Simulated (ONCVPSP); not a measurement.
## Building the ONCV potential for nobelium (PBE, scalar-relativistic).

ONCVPSP 4.0.1 input, shortened (lines: element, Z, core and valence counts, functional; n l f; lmax; l rc ep ncon nbas qcut; lloc lpopt rc5 dvloc0; l nproj debl; icmod fcfact rcfact), PBE, scalar-relativistic:

```
  No 102.00   12    5        4      upf
    1    0    2.00
    2    0    2.00
    2    1    6.00
    3    0    2.00
    3    1    6.00
    3    2   10.00
    4    0    2.00
    4    1    6.00
    4    2   10.00
    4    3   14.00
    5    0    2.00
    5    1    6.00
    5    2   10.00
    5    3   14.00
    6    0    2.00
    6    1    6.00
    7    0    2.00
    3
    0    2.30    0.00    4    8    5.00
    1    1.50    0.00    5    8    4.70
    2    0.85    0.00    3    7   10.30
    3    1.10    0.00    3    8   16.90
    4    5    0.70    2.00
    0    2    2.60
    1    3    0.80
    2    2    0.40
    3    2    1.20
    3    2.50    1.60
```

In the p channel the program set the typed energies aside and used -0.941, 0.250, 1.050 Ha. In the d channel the program set the typed energies aside and used -5.384, 0.250 Ha.

All-electron outer shells of the reference configuration (PBE, scalar-relativistic, ld1.x):

| shell | level (eV) | outermost node (bohr) | outermost maximum (bohr) |
| --- | --- | --- | --- |
| 5d | -146.50 | 0.36 | 0.65 |
| 6s | -64.01 | 0.64 | 1.09 |
| 6p | -25.60 | 0.73 | 1.35 |
| 5f | -5.78 | 0.36 | 0.79 |
| 7s | -4.13 | 1.45 | 3.12 |

Problem. Estimate the cutoffs (Ha) at which the residual kinetic energy of the hardest occupied pseudo-wave falls to 1 and 0.1 mHa per electron.

Solution. 94 Ha and 206 Ha.

Problem. What does a ghost test show?

Solution. Ghosts flagged at negative energy: s at -782.7 eV, p at -453.5 eV, p at -287.1 eV; GHOST(+) flagged for s at 7.8 eV. A true bound ghost makes a file unfit for plane-wave use.

Its largest configuration-test error is +19 meV (5d10 5f13 6s2 6p6 7s0). 1 of 4 tests not solved or not reliable.

The ONCVPSP run behind this took 6.1 s (wall time) on one thread (processor not recorded).
